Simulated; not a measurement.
At VI, 80 electrons, occupied as [Hg].

All-electron calculation, non-relativistic Kohn-Sham, PBE, spin-polarised, spherical densities, point nucleus; relativity is left out, which matters for an element this heavy. Program: a radial shooting solver on a logarithmic mesh with Libxc functionals.

Energy parts (hartree):
total: -21265.5468
kinetic: 21260.9462
electron-nucleus: -50397.3546
Hartree: 8253.2550
exchange-correlation: -382.3934

Orbitals (lengths in bohr, moments of r in powers of bohr; r(90%) holds 90 % of the orbital's charge):
1s: occ. 2; eigenvalue (hartree) -3131.429; <r^2> 0.0004233; r(90%) 0.0316; <r^4> 4.513e-07
2s: occ. 2; eigenvalue (hartree) -534.0789; <r^2> 0.006544; r(90%) 0.114; <r^4> 0.00007165
2p: occ. 6; eigenvalue (hartree) -515.1569; <r^2> 0.004816; r(90%) 0.102; <r^4> 0.00004464
3s: occ. 2; eigenvalue (hartree) -131.0824; <r^2> 0.03998; r(90%) 0.273; <r^4> 0.002372
3p: occ. 6; eigenvalue (hartree) -122.0017; <r^2> 0.03664; r(90%) 0.265; <r^4> 0.002077
3d: occ. 10; eigenvalue (hartree) -105.0483; <r^2> 0.02797; r(90%) 0.239; <r^4> 0.001354
4s: occ. 2; eigenvalue (hartree) -31.83829; <r^2> 0.1859; r(90%) 0.580; <r^4> 0.04932
4p: occ. 6; eigenvalue (hartree) -27.78716; <r^2> 0.1886; r(90%) 0.588; <r^4> 0.05195
4d: occ. 10; eigenvalue (hartree) -20.28284; <r^2> 0.1926; r(90%) 0.606; <r^4> 0.05758
4f: occ. 14; eigenvalue (hartree) -10.03250; <r^2> 0.1980; r(90%) 0.641; <r^4> 0.07277
5s: occ. 2; eigenvalue (hartree) -7.41651; <r^2> 0.8632; r(90%) 1.24; <r^4> 1.056
5p: occ. 6; eigenvalue (hartree) -5.98430; <r^2> 0.9734; r(90%) 1.33; <r^4> 1.373
5d: occ. 10; eigenvalue (hartree) -3.58148; <r^2> 1.352; r(90%) 1.60; <r^4> 2.825
6s: occ. 2; eigenvalue (hartree) -2.27301; <r^2> 4.243; r(90%) 2.75; <r^4> 25.05

The highest occupied level is 6s at -61.852 eV. Virial ratio -V/T = 2.00022. Summed over all electrons, <r^2> = 36.40 bohr^2, which gives a Langevin (diamagnetic) susceptibility term of -28.8 x 10^-6 cm^3/mol. The density falls to 0.001 e/bohr^3 at r = 3.31 bohr.

Timing: the run behind this needed 3.1 s on one thread (processor not recorded).
